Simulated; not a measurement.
Species: the polonium ion Po13+. Configuration: [Xe] 4f14 5d3 (the NIST ground configuration).

Method: non-relativistic Kohn-Sham, LDA (Slater exchange, Perdew-Wang correlation), spin-unpolarised, spherical densities, point nucleus; relativity is left out, which matters for an element this heavy; computed with a radial shooting solver on a logarithmic mesh with Libxc functionals.

Energy parts (eV):
part                       energy
total                  -561077.24
kinetic                 560914.95
electron-nucleus      -1317580.87
Hartree                 205351.30
exchange-correlation     -9762.62

Orbitals (lengths in bohr, moments of r in powers of bohr):
orbital,occ.,eigenvalue (eV),<r^2>,<1/r>
1s,2,-83264.51,0.0004340,83.40
2s,2,-14318.29,0.006714,19.69
2p,6,-13815.09,0.004941,19.74
3s,2,-3634.457,0.04111,7.680
3p,6,-3392.882,0.03768,7.642
3d,10,-2940.721,0.02879,7.583
4s,2,-1008.634,0.1916,3.409
4p,6,-901.3513,0.1945,3.329
4d,10,-702.4441,0.1988,3.163
4f,14,-430.8964,0.2039,2.881
5s,2,-356.4872,0.8230,1.565
5p,6,-316.5891,0.9004,1.486
5d,3,-247.1986,1.107,1.320

The highest occupied level is 5d at -247.20 eV. The density falls to 0.001 e/bohr^3 at r = 2.15 bohr. Summed over all electrons, <r^2> = 17.40 bohr^2, which gives a Langevin (diamagnetic) susceptibility term of -13.8 x 10^-6 cm^3/mol. The electron density at the nucleus is 4.258e+05 e/bohr^3. Virial ratio -V/T = 2.00029. For comparison, the ionisation energy in NIST's Atomic Spectra Database is 257 eV (theoretical). In exact Kohn-Sham theory the highest level is minus the ionisation energy; the functional's error, spin-orbit coupling or QED terms that a run lacks, the filling of open shells and the uncertainty of a tabulated value can all part the two.

Beside tabulated values, note that spin-unpolarised runs miss the spin-polarisation part of the exchange energy of open shells.

Time and hardware: the run behind this took 0.11 s on one thread (processor not recorded).
